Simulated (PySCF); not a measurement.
**Magnetic susceptibility: SMILES O1C(F)=C(C#N)CC1=O, C5H2FNO2**

Cartesian coordinates in Å; atom numbers follow the order of the lines, from 1:
```xyz
11

N     3.1019   -0.8440   -0.3507
C     2.0373   -0.4476   -0.2031
C     0.7210    0.0018   -0.0310
C     0.3005    1.2307    0.3082
F     0.9976    2.3127    0.5616
O    -1.0406    1.3685    0.4001
C    -1.6227    0.1514    0.1037
O    -2.7974   -0.0107    0.1079
C    -0.5129   -0.8381   -0.2008
H    -0.6242   -1.2381   -1.2116
H    -0.5550   -1.6839    0.4898
```

The calculation used PySCF, GIAO KT3/pcSseg-1 magnetisability, rotational g tensor and spin-rotation constants, non-relativistic, gas phase. Geometry: GFN2-xTB.

Question: How diamagnetic is it, and how anisotropic?

Answer: Isotropic -932 × 10⁻³⁰ J/T², or -56.1 × 10⁻⁶ cm³/mol; principal values -997, -963, -835 × 10⁻³⁰ J/T², anisotropy 148 × 10⁻³⁰ J/T² (root of half the summed squared differences of the principal values). The susceptibility is in cgs units.

Question: Split it along the inertial axes a, b, c into diamagnetic and paramagnetic parts about the centre of mass, with the quadrupole moment.

Answer: 
| axis | χ (10⁻⁶ cm³/mol) | diamagnetic (10⁻⁶ cm³/mol) | paramagnetic (10⁻⁶ cm³/mol) | summed x² of all electrons (Å²) | quadrupole Θ (D Å) |
| --- | --- | --- | --- | --- | --- |
| a | -57.2 | -440.1 | 382.9 | 210.4 | -23.57 |
| b | -51.1 | -940.5 | 889.4 | 92.5 | +11.41 |
| c | -60.0 | -1285.1 | 1225.1 | 11.3 | +12.16 |

Anisotropies 2χaa − χbb − χcc = -3.3 and 2χbb − χaa − χcc = +15.1 × 10⁻⁶ cm³/mol. Θ is traceless in Buckingham's convention.

Question: And the rotational g tensor?

Answer: 
| axis | rotational constant (GHz) | g | nuclear part | electronic part |
| --- | --- | --- | --- | --- |
| a | 3.0963 | -0.0372 | 0.5198 | -0.5569 |
| b | 1.2854 | -0.0316 | 0.5056 | -0.5371 |
| c | 0.9135 | -0.0188 | 0.5070 | -0.5258 |

Asymmetric top; isotopes 12C, 19F, 1H, 14N, 16O; no vibrational averaging.

Cost: the PySCF run behind this (11 atoms in its input) took 35 s of wall time on one thread of Arm Neoverse V1, with a peak memory of 0.55 GiB. The host was shared with other jobs.
